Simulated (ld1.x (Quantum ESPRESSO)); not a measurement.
europium (Eu): RRKJ pseudisation with Wu–Cohen, fully relativistic reference atom.

* Element: Eu (Z = 63)
* Generator: ld1.x (Quantum ESPRESSO) 7.5
* Type: norm-conserving RRKJ (Kleinman–Bylander form)
* Functional: Wu–Cohen
* Relativity: fully relativistic
* Frozen core: [Kr] 4d10
* Valence charge: 17
* Reference configuration: 4f7 5s2 5p6 5d1 6s1 6p0
* Partial waves: 5s (bound): rc 1.90 bohr; 5d (bound): rc 3.55 bohr; 4f (bound): rc 1.00 bohr; 5p (bound): rc 2.20 bohr
* Local potential: the p channel
* Core correction: a·sin(br)/r model core, default radius (core density twice the valence density)

Open shells are filled in proportion to 2j + 1 (rel_dist='average').

Occupied shells without a wave of their own: 6s. They enter only through the test configuration that unscreens the potential, and ld1.x also counts them in the model core charge.

**Question.** Does the generator finish with these settings?

**Answer.** No. ld1.x (Quantum ESPRESSO) 7.5 stopped with "run_pseudo: Errors in PS-KS equation": the pseudo-atom solver did not find the valence states with the expected number of nodes, which is the usual sign of a ghost state. Before that it printed "Warning: n=2, l=0 expected 1 nodes, found 2".

Run time: the calculation behind this lasted 1.5 s of wall time on one thread (processor not recorded).
